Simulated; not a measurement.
Reaction (redistribution): `C[SiH2][SbH][SH]` + `NB(O)Cl` → `C[SiH2]B(O)Cl` + `[NH2][SbH][SH]`

Gas-phase electronic energies from the program, PBE0-D4/def2-TZVP geometries. CBS: MP2 limit from def2 TZ/QZ plus the TZ coupled-cluster correction, frozen cores. DFT in def2-TZVPP. B3LYP here is the variant with VWN-RPA as its local correlation; programs differ in this. Elements past krypton have def2 core potentials. For Sb outer-core shells are correlated without core-valence functions, which leaves a few kJ/mol of doubt a bond. One conformer a species, not always the lowest.

**Question.** Is it downhill or uphill in electronic energy at CCSD(T)/CBS, and by how much? (An estimate is asked.)

**Answer.** The program gave: Uphill: ΔE = +174.3 kJ/mol.

**Question.** What do these levels give: PBE0-D4, B3LYP-D4, B2PLYP, PBE, SCS-MP2/def2-TZVPP, SCS-MP2/def2-QZVPP? (An estimate is asked.)

**Answer.** Computed: PBE0-D4 180.8, B3LYP-D4 175.8, B2PLYP 173.4, PBE 167.2, SCS-MP2/def2-TZVPP 173.8, SCS-MP2/def2-QZVPP 174.0 kJ/mol.

Largest T1 diagnostic among the species: 0.013.

The D4 term adds +4.3 kJ/mol with B3LYP and +2.4 kJ/mol with PBE0; it sums over pairs of atoms, weighted by their polarisabilities, and B3LYP, whose exchange is more repulsive, gets the larger term. From PBE to PBE0 (25 % exact exchange), in def2-TZVPP and without D4, ΔE moves by +11.2 kJ/mol. In def2-TZVPP, CCSD(T) changes the Hartree–Fock value by −12.9 kJ/mol (the triples alone add −2.8 kJ/mol) and MP2 changes it by −5.9 kJ/mol.

Wall-clock times of runs on species here (7 to 11 atoms): PBE0-D4/def2-TZVPP single point (4 runs), 1.9 to 3.3 s each; MP2/def2-QZVPP single point (4 runs), 13 to 17 s each; PBE0-D4/def2-TZVP relaxation (4 runs), 16 to 40 s each; PBE0-D4/def2-TZVP vibrational analysis (3 runs), 64 s to 1.8 min each. They ran on 2 to 4 threads of various Arm Neoverse and Intel Xeon processors (where recorded). Some hosts were shared, and the program was a development build.
